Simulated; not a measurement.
The numbers below are computed, except where a source is named.
All-electron atom: Ac3+ in [Hg] 6p5 5f1 (not the ground configuration). Code: a radial shooting solver on a logarithmic mesh with Libxc functionals. Model: Dirac Kohn-Sham, PBE, spin-unpolarised, spherical densities, point nucleus; open shells fill j = l - 1/2 first.

X-ray form factor f0, the Fourier transform of the density (f0(0) = 86):

sin(theta)/lambda (1/angstrom),f0 (electrons)
0.05,85.067
0.1,82.490
0.15,78.809
0.2,74.634
0.25,70.434
0.3,66.471
0.4,59.508
0.5,53.620
0.6,48.515
0.8,40.214
1,33.922
1.25,27.807
1.5,23.018
2,16.897

The calculation behind this took 0.28 s on one thread of Arm Neoverse N1. The host was shared with other jobs, which can slow a run.
